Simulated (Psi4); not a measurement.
H$_{6}$BN, triplet, at the geometry of the source list (a higher spin typed on purpose: for a closed-shell molecule this is an excited state); HF/STO-3G in Psi4.

Here is a job for Psi4.
```
memory 2 GB

molecule mol {
0 3
B    -0.824500    0.108500   -0.017900
N     0.820900   -0.110000    0.018300
H    -1.225800   -0.630900   -0.859700
H    -0.985700    1.257400   -0.288300
H    -1.207600   -0.172300    1.073800
H     1.018100   -1.066800    0.287500
H     1.215800    0.535400    0.692800
H     1.188900    0.078800   -0.906600
}

set {
  basis sto-3g
  reference uhf
}

energy('scf')
print_variables()
```

What the program printed (banner, timings and long lists left out):

```
   => Loading Basis Set <=

    Name: STO-3G
    Role: ORBITAL
    Keyword: BASIS

         ---------------------------------------------------------
                                   SCF
               by Justin Turney, Rob Parrish, Andy Simmonett
                          and Daniel G. A. Smith
                              UHF Reference
         ---------------------------------------------------------

  ==> Geometry <==

    Molecular point group: c1
    Full point group: C1

    Geometry (in Angstrom), charge = 0, multiplicity = 3:

       Center              X                  Y                   Z               Mass
    ------------   -----------------  -----------------  -----------------  -----------------
         B           -0.902469491551     0.119582531200    -0.019789473361    11.009305360000
         N            0.742930508449    -0.098917468800     0.016410526639    14.003074004430
         H           -1.303769491551    -0.619817468800    -0.861589473361     1.007825032230
         H           -1.063669491551     1.268482531200    -0.290189473361     1.007825032230
         H           -1.285569491551    -0.161217468800     1.071910526639     1.007825032230
         H            0.940130508449    -1.055717468800     0.285610526639     1.007825032230
         H            1.137830508449     0.546482531200     0.690910526639     1.007825032230
         H            1.110930508449     0.089882531200    -0.908489473361     1.007825032230

  Running in c1 symmetry.

  Rotational constants: A =      2.49002  B =      0.59309  C =      0.59303 [cm^-1]
  Rotational constants: A =  74648.88756  B =  17780.32682  C =  17778.64777 [MHz]
  Nuclear repulsion =   40.763743950152076

  Charge       = 0
  Multiplicity = 3
  Electrons    = 18
  Nalpha       = 10
  Nbeta        = 8

  ==> Algorithm <==

  SCF Algorithm Type is DF.
  DIIS enabled.
  MOM disabled.
  Fractional occupation disabled.
  Guess Type is SAD.
  Energy threshold   = 1.00e-06
  Density threshold  = 1.00e-06
  Integral threshold = 1.00e-12

  ==> Primary Basis <==

  Basis Set: STO-3G
    Blend: STO-3G
    Number of shells: 12
    Number of basis functions: 16
    Number of Cartesian functions: 16
    Spherical Harmonics?: true
    Max angular momentum: 1

   => Loading Basis Set <=

    Name: (STO-3G AUX)
    Role: JKFIT
    Keyword: DF_BASIS_SCF

  ==> Integral Setup <==

  SCF_SUBTYPE=INCORE selected. In-core MEM_DF algorithm will be used.
  Using in-core AOs.

  ==> MemDFJK: Density-Fitted J/K Matrices <==

    J tasked:                   Yes
    K tasked:                   Yes
    wK tasked:                   No
    Algorithm:                 Core
    Schwarz Cutoff:           1E-12
    Mask sparsity (%):       0.0000
    Fitting Condition:        1E-10

   => Auxiliary Basis Set <=

  Basis Set: (STO-3G AUX)
    Blend: DEF2-UNIVERSAL-JKFIT
    Number of shells: 86
    Number of basis functions: 260
    Number of Cartesian functions: 302
    Spherical Harmonics?: true
    Max angular momentum: 4

  Minimum eigenvalue in the overlap matrix is 2.1991722673E-01.
  Reciprocal condition number of the overlap matrix is 9.0295381782E-02.
    Using symmetric orthogonalization.

  ==> Pre-Iterations <==

  SCF Guess: Superposition of Atomic Densities via on-the-fly atomic UHF (no occupation information).

   -------------------------
    Irrep   Nso     Nmo
   -------------------------
     A         16      16
   -------------------------
    Total      16      16
   -------------------------

  ==> Iterations <==

                           Total Energy        Delta E     RMS |[F,P]|

   @DF-UHF iter SAD:   -79.54422404458695   -7.95442e+01   0.00000e+00
   @DF-UHF iter   1:   -81.04493432536246   -1.50071e+00   1.00030e-02 DIIS/ADIIS
   @DF-UHF iter   2:   -81.07397469604160   -2.90404e-02   3.31148e-03 DIIS/ADIIS
   @DF-UHF iter   3:   -81.07927273726752   -5.29804e-03   1.39077e-03 DIIS/ADIIS
   @DF-UHF iter   4:   -81.08065870660495   -1.38597e-03   7.26728e-04 DIIS/ADIIS
   @DF-UHF iter   5:   -81.08130600756228   -6.47301e-04   3.87120e-04 DIIS/ADIIS
   @DF-UHF iter   6:   -81.08151618627436   -2.10179e-04   2.18938e-04 DIIS/ADIIS
   @DF-UHF iter   7:   -81.08159793792075   -8.17516e-05   1.20933e-04 DIIS/ADIIS
   @DF-UHF iter   8:   -81.08162368811381   -2.57502e-05   9.87417e-05 DIIS
   @DF-UHF iter   9:   -81.08164610824028   -2.24201e-05   9.61515e-05 DIIS
   @DF-UHF iter  10:   -81.08164941258570   -3.30435e-06   9.62910e-05 DIIS
   @DF-UHF iter  11:   -81.08157347585802    7.59367e-05   9.08155e-05 DIIS
   @DF-UHF iter  12:   -81.08136826280980    2.05213e-04   1.01140e-04 DIIS/ADIIS
   @DF-UHF iter  13:   -81.08137731654226   -9.05373e-06   8.58134e-05 DIIS
   @DF-UHF iter  14:   -81.08129462863718    8.26879e-05   9.58032e-05 DIIS
   @DF-UHF iter  15:   -81.08129327071370    1.35792e-06   8.29706e-05 DIIS
   @DF-UHF iter  16:   -81.08129498790461   -1.71719e-06   2.50259e-05 DIIS
   @DF-UHF iter  17:   -81.08129497884781    9.05681e-09   4.55662e-05 DIIS
   @DF-UHF iter  18:   -81.08129484592280    1.32925e-07   3.53515e-06 DIIS
   @DF-UHF iter  19:   -81.08129483808149    7.84131e-09   8.89131e-06 DIIS
   @DF-UHF iter  20:   -81.08129485720782   -1.91263e-08   1.16885e-06 DIIS
   @DF-UHF iter  21:   -81.08129485780853   -6.00707e-10   1.18456e-06 DIIS
   @DF-UHF iter  22:   -81.08129485779403    1.44951e-11   1.04256e-07 DIIS
  Energy and wave function converged.

  ==> Post-Iterations <==

   @Spin Contamination Metric:   1.488633022E-02
   @S^2 Expected:                2.000000000E+00
   @S^2 Observed:                2.014886330E+00
   @S   Expected:                1.000000000E+00
   @S   Observed:                1.000000000E+00

    Orbital Energies [Eh]
    ---------------------

    Alpha Occupied:

       1A    -15.365614     2A     -7.187494     3A     -1.159835
       4A     -0.685538     5A     -0.639676     6A     -0.633611
       7A     -0.488313     8A     -0.473825     9A     -0.353760
      10A      0.143763

    Alpha Virtual:

      11A      0.597662    12A      0.667570    13A      0.673017
      14A      0.777755    15A      0.777999    16A      0.876244

    Beta Occupied:

       1A    -15.345076     2A     -7.159600     3A     -1.126368
       4A     -0.619140     5A     -0.616685     6A     -0.541940
       7A     -0.358977     8A     -0.308690

    Beta Virtual:

       9A      0.047110    10A      0.588406    11A      0.700649
      12A      0.700865    13A      0.726879    14A      0.874568
      15A      0.903228    16A      0.944476

    Final Occupation by Irrep:
              A
    DOCC [     8 ]
    SOCC [     2 ]
    NA   [    10 ]
    NB   [     8 ]

  @DF-UHF Final Energy:   -81.08129485779403

   => Energetics <=

    Nuclear Repulsion Energy =             40.7637439501520760
    One-Electron Energy =                -190.7696915539789302
    Two-Electron Energy =                  68.9246527460328196
    Total Energy =                        -81.0812948577940347

  UHF NO Occupations:
  HONO-2 :    8  A 1.9960299
  HONO-1 :    9  A 1.0000000
  HONO-0 :   10  A 1.0000000
  LUNO+0 :   11  A 0.0039701
  LUNO+1 :   12  A 0.0024809
  LUNO+2 :   13  A 0.0007836
  LUNO+3 :   14  A 0.0001149

Computation Completed

Properties will be evaluated at   0.000000,   0.000000,   0.000000 [a0]

Properties computed using the SCF density matrix

 Multipole Moments:

 ------------------------------------------------------------------------------------
     Multipole            Electronic (a.u.)      Nuclear  (a.u.)        Total (a.u.)
 ------------------------------------------------------------------------------------

 L = 1.  Multiply by 2.5417464519 to convert [e a0] to [Debye]
 Dipole X            :          0.8808621            0.4233915            1.3042536
 Dipole Y            :          0.2153148           -0.0499161            0.1653987
 Dipole Z            :          0.3727655            0.0077280            0.3804935
 Magnitude           :                                                    1.3686524

 ------------------------------------------------------------------------------------

  Variable Map:
  ----------------------------------------------------------------------------
  "CURRENT ENERGY"           =>     -81.081294857794
  "CURRENT REFERENCE ENERGY" =>     -81.081294857794
  "DD SOLVATION ENERGY"      =>       0.000000000000
  "HF KINETIC ENERGY"        =>      82.212618589599
  "HF POTENTIAL ENERGY"      =>    -163.293913447393
  "HF TOTAL ENERGY"          =>     -81.081294857794
  "HF VIRIAL RATIO"          =>       1.986239050024
  "NUCLEAR REPULSION ENERGY" =>      40.763743950152
  "ONE-ELECTRON ENERGY"      =>    -190.769691553979
  "PCM POLARIZATION ENERGY"  =>       0.000000000000
  "PE ENERGY"                =>       0.000000000000
  "SCF ITERATION ENERGY"     =>     -81.081294857794
  "SCF ITERATIONS"           =>      22.000000000000
  "SCF TOTAL ENERGY"         =>     -81.081294857794
  "TWO-ELECTRON ENERGY"      =>      68.924652746033

  Array Variable Map:
  ----------------------------------------------------------------------------
  "CURRENT DIPOLE"           =>       1.304253596547 ... 0.380493463426 1 by 3
  "SCF DIPOLE"               =>       1.304253596547 ... 0.380493463426 1 by 3
  "SCF TOTAL ENERGIES"       =>     -79.544224044587 ... -81.081294857794 1 by 23
```
